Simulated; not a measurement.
Task: All-electron atom: Sg2+ in [Rn] 5f13 6d3 7s1 7p1 (not the ground configuration). All-electron calculation, scalar-relativistic Kohn-Sham, LDA (Slater exchange, Perdew-Wang correlation), spin-polarised, spherical densities, finite nucleus; open shells are filled with parallel spins first (spin-orbit coupling, left out, can overturn this in heavy ions); Fermi nuclear charge, rms radius 5.97 fm (estimated from 0.836 A^(1/3) + 0.57 fm). Program: a radial shooting solver on a logarithmic mesh with Libxc functionals. Some entries of the table are withheld. Estimate them.

orbital  occ.  eigenvalue (hartree)  <1/r> (bohr^-1)
1s up       1             -6086.108            163.0
1s down     1             -6086.107            163.0
2s up       1             -1207.280            38.53
2s down     1             -1207.276            38.53
2p up       3             -941.7814            29.09
2p down     3             -941.7774            29.09
3s up       1             -319.0699            13.92
3s down     1             -319.0605            13.92
3p up       3             -247.5826            11.34
3p down     3             -247.5726            11.34
3d up       5             -198.8268            10.31
3d down     5             -198.8174            10.31
4s up       1             -88.78303            6.107
4s down     1             -88.77414            6.106
4p up       3             -65.58151            5.112
4p down     3             -65.57300            5.112
4d up       5             -47.01547            4.595
4d down     5             -47.00600            4.595
4f up       7             -28.97744            4.250
4f down     7             -28.96608            4.250
5s up       1             -22.38198            2.871
5s down     1             -22.35409            2.872
5p up       3             -14.76263            2.395
5p down     3             -14.73083            2.396
5d up       5              -8.18210            2.030
5d down     5              -8.14737            2.031
6s up       1              -4.33476            1.259
6s down     1              -4.28179            1.264
6p up       3              -2.42936           0.9754
6p down     3              -2.35720           0.9833
5f up       7              -2.14065              (1)
5f down     6              -2.09744              (2)
7s up       1              -0.94654           0.5018
6d up       3              -0.94318           0.6601
6d down     0              -0.84428           0.6667
7s down     0              -0.84164           0.4946
7p up       1              -0.58216           0.3788
7p down     0              -0.50175           0.3573

Result: 
(1) 5f up <1/r> (bohr^-1): 1.545
(2) 5f down <1/r> (bohr^-1): 1.551

The run behind this took 0.46 s on one thread (processor not recorded).
